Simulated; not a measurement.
All-electron atom: Sg in [Hg] 5f14 6p5.5 6d4.5 7s2 (fractional occupations, a model configuration). Method: Dirac Kohn-Sham, OLYP, spin-unpolarised, spherical densities, finite nucleus; open shells fill j = l - 1/2 first; Fermi nuclear charge, rms radius 5.97 fm (estimated from 0.836 A^(1/3) + 0.57 fm); computed with a radial shooting solver on a logarithmic mesh with Libxc functionals.

Unscreened Slater integrals over Kohn-Sham orbitals (eV). Large and small components are both included. Empty in this configuration: 7p1/2.

\begin{tabular}{lr}
integral & value \\ \hline
F0(6d5/2,6d5/2) & 10.126 \\
F2(6d5/2,6d5/2) & 5.1003 \\
F4(6d5/2,6d5/2) & 3.3119 \\
F0(6d5/2,6d3/2) & 10.638 \\
F2(6d5/2,6d3/2) & 5.3714 \\
G2(6d5/2,6d3/2) & 5.3437 \\
G4(6d5/2,6d3/2) & 3.4848 \\
F0(6d5/2,7s1/2) & 8.8875 \\
G2(6d5/2,7s1/2) & 3.6214 \\
F0(6d5/2,5f7/2) & 13.231 \\
F2(6d5/2,5f7/2) & 3.4749 \\
F4(6d5/2,5f7/2) & 1.6692 \\
G1(6d5/2,5f7/2) & 1.3572 \\
G3(6d5/2,5f7/2) & 1.1174 \\
G5(6d5/2,5f7/2) & 0.87078 \\
F0(6d5/2,7p1/2) & 6.9355 \\
G3(6d5/2,7p1/2) & 1.6624 \\
F0(6d3/2,6d3/2) & 11.227 \\
F2(6d3/2,6d3/2) & 5.7397 \\
F0(6d3/2,7s1/2) & 9.1998 \\
G2(6d3/2,7s1/2) & 3.3529 \\
F0(6d3/2,5f7/2) & 14.411 \\
F2(6d3/2,5f7/2) & 4.1549 \\
G3(6d3/2,5f7/2) & 1.4599 \\
G5(6d3/2,5f7/2) & 1.1288 \\
F0(6d3/2,7p1/2) & 7.0860 \\
G1(6d3/2,7p1/2) & 2.1603 \\
F0(7s1/2,7s1/2) & 8.1878 \\
F0(7s1/2,5f7/2) & 10.534 \\
G3(7s1/2,5f7/2) & 0.43962 \\
F0(7s1/2,7p1/2) & 6.6318 \\
G1(7s1/2,7p1/2) & 3.9465 \\
F0(5f7/2,5f7/2) & 28.244 \\
F2(5f7/2,5f7/2) & 14.194 \\
F4(5f7/2,5f7/2) & 9.3642 \\
F6(5f7/2,5f7/2) & 6.9173 \\
F0(5f7/2,7p1/2) & 7.6640 \\
G4(5f7/2,7p1/2) & 0.18847 \\
F0(7p1/2,7p1/2) & 5.7179 \\
\end{tabular}

The run behind this took 0.3 s on one thread (processor not recorded).
